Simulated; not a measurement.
Species: Db V. Configuration: [Hg] 5f14 6p5 6d2 (not the ground configuration).

Method: Dirac Kohn-Sham, BP86, spin-unpolarised, spherical densities, point nucleus; open shells are shared between the two j in proportion to 2j + 1; computed with a radial shooting solver on a logarithmic mesh with Libxc functionals.

Energy parts (hartree):
| part | energy |
|---|---|
| total | -39792.0858 |
| kinetic | 53907.0049 |
| electron-nucleus | -107400.4340 |
| Hartree | 14322.0803 |
| exchange-correlation | -620.7369 |

Orbitals (lengths in bohr, moments of r in powers of bohr):
orbital,occ.,eigenvalue (hartree),<r^2>
1s1/2,2,-5948.749,0.0001742
2s1/2,2,-1173.309,0.002509
2p1/2,2,-1134.843,0.001671
2p3/2,4,-855.6972,0.002825
3s1/2,2,-309.3045,0.01643
3p1/2,2,-292.0779,0.01456
3p3/2,4,-225.5593,0.02056
3d3/2,4,-200.2855,0.01516
3d5/2,6,-188.0903,0.01671
4s1/2,2,-85.94083,0.07441
4p1/2,2,-77.94247,0.07311
4p3/2,4,-59.49475,0.09803
4d3/2,4,-47.45304,0.09433
4d5/2,6,-44.29711,0.1017
4f5/2,6,-28.44125,0.08962
4f7/2,8,-27.54010,0.09292
5s1/2,2,-21.79482,0.2969
5p1/2,2,-18.41603,0.3137
5p3/2,4,-13.42960,0.4205
5d3/2,4,-8.63092,0.4940
5d5/2,6,-7.90711,0.5355
6s1/2,2,-4.63516,1.356
6p1/2,1.66667,-3.55694,1.620
6p3/2,3.33333,-2.67931,2.314
5f5/2,6,-2.48331,0.9109
5f7/2,8,-2.35889,0.9623
6d3/2,0.8,-1.49686,3.950
6d5/2,1.2,-1.42339,4.311
7s1/2,0,-1.42217,6.730
7p1/2,0,-1.14406,8.604
7p3/2,0,-0.97611,11.40
6f5/2,0,-0.62376,14.36
6f7/2,0,-0.61855,14.72

The highest occupied level is 6d5/2 at -38.733 eV. Summed over all electrons, <r^2> = 45.99 bohr^2, which gives a Langevin (diamagnetic) susceptibility term of -36.4 x 10^-6 cm^3/mol. The density falls to 0.001 e/bohr^3 at r = 3.40 bohr.

The run behind this took 0.21 s on one thread (processor not recorded).
